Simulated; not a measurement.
Reactions of `S[Si](S)(S)S`.

Gas-phase electronic energies from the program, PBE0-D4/def2-TZVP geometries. CBS: MP2 limit from def2 TZ/QZ plus the TZ coupled-cluster correction, frozen cores. This one scheme is used for every species, atoms too. No spin–orbit coupling; open shells (•) take unrestricted orbitals. Spin–orbit coupling would lower the free atoms: a little for S, Si. Bonds to Ge are less sure, by a few kJ/mol each and by 10 to 20 or more in all where they break to atoms, as the def2 sets lack core-valence functions. Scalar relativity is left out up to krypton. One conformer a species, not always the lowest.

Problem. Order these by ΔE at CCSD(T)/CBS, lowest first. (An estimate is asked.)
A. `S[Si](S)(S)S` + `O[SiH2][SiH2]F` → `F[Si](S)(S)S` + `O[SiH2][SiH2]S`
B. `S[Si](S)(S)S` + H–F → `F[Si](S)(S)S` + H₂S
C. `S[Si](S)(S)S` + `C[SiH2][GeH3]` → `S[SiH](S)S` + `C[SiH2][GeH2][SH]`
D. `S[Si](S)(S)S` → `SS` + `S[Si]S`
E. `S[Si](S)(S)S` → 4 H• + 4 S• + Si•
F. `S[Si](S)(S)S` + H₂ → `S[SiH](S)S` + H₂S

Solution. B (-0.76 eV), A (-0.17 eV), C (+0.19 eV), F (+0.48 eV), D (+3.10 eV), E (+28.69 eV).

Largest T1 diagnostic: 0.015, for `S[Si]S`.

Wall times of runs on species here: PBE0-D4/def2-TZVP vibrational analysis (9 runs), 0.15 s to 3.1 min each. They ran on 2 to 4 threads of Arm Neoverse V2 (where recorded). Some shared hosts; development build.
